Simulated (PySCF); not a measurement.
Substituent chemical shifts

Parent skeleton `[CH3:1][CH2:2][SiH:3]1[CH:4]=[CH:5][C:6]1=[O:7]`; one hydrogen on atom 4 is replaced by X. Hydrogens on one atom are averaged.

No solvent, non-relativistic, a single conformation, one averaged value for each set of equivalent atoms. GFN2-xTB structure; PBE0/pcSseg-1 with gauge-including orbitals; PySCF 2.14.

Shifts are taken against calculated references (same method and geometry level): TMS for ¹³C (σ = 186.93 ppm) and ²⁹Si (σ = 349.16 ppm) and ¹H (σ = 31.72 ppm); ¹⁷O (σ = 336.08 ppm) vs H2O.

(1) Give δ (ppm) for X = CH2SiH3, propynyl, NHCHO, SCH3, NMe2, CH=NMe, OSiH3, OC2H5, CH2NH2.

(2) Which position responds most, and to which substituents?

Results:

(1) 
```tsv
X	SMILES	C1	C2	Si3	C4	C5	C6	O7	H(C1)	H(C2)
CH2SiH3	CC[Si@H]1C(=O)C=C1C[SiH3]	10.7	10.4	3.0	208.2	165.7	218.3	727.4	1.25	1.07
propynyl	CC#CC1=CC(=O)[Si@H]1CC	10.0	11.0	16.8	186.1	169.8	224.7	779.0	1.30	1.10
NHCHO	CC[Si@@H]1C(=O)C=C1NC=O	10.0	8.8	9.4	181.5	143.4	224.0	726.1	1.04	1.15
SCH3	CC[Si@H]1C(=O)C=C1SC	10.7	10.6	10.4	202.5	156.6	210.7	691.0	1.26	1.08
NMe2	CC[Si@H]1C(=O)C=C1N(C)C	10.5	9.2	-2.6	188.9	133.0	200.4	616.4	1.15	0.98
CH=NMe	CC[Si@H]1C(=O)C=C1/C=N/C	11.6	10.5	9.4	200.8	166.2	227.4	794.3	1.43	1.00
OSiH3	CC[Si@H]1C(=O)C=C1O[SiH3]	10.1	10.6	0.6	214.5	147.2	214.3	701.0	1.26	1.11
OC2H5	CCOC1=CC(=O)[Si@H]1CC	10.4	10.7	1.0	213.4	140.6	212.2	681.6	1.26	1.07
CH2NH2	CC[Si@H]1C(=O)C=C1CN	11.0	10.3	11.0	213.3	165.2	223.0	745.9	1.53	0.96
```

(2) O7: from 616.4 ppm with NMe2 to 794.3 ppm with CH=NMe.

Unscaled 17O shifts of doubly bonded oxygen tend to come out too high, by tens of ppm or more. Experimental scales use liquid or dissolved standards, which lie at an offset from isolated H2O (liquid H2O: subtract about 36 ppm).

Timing: 9 timed runs behind this (PBE0/pcSseg-1 NMR shielding; inputs of 19 to 23 atoms) took 59 to 77 s of wall time each (median 73 s), on one thread of Arm Neoverse V1. The hosts were shared, so the times are rough.
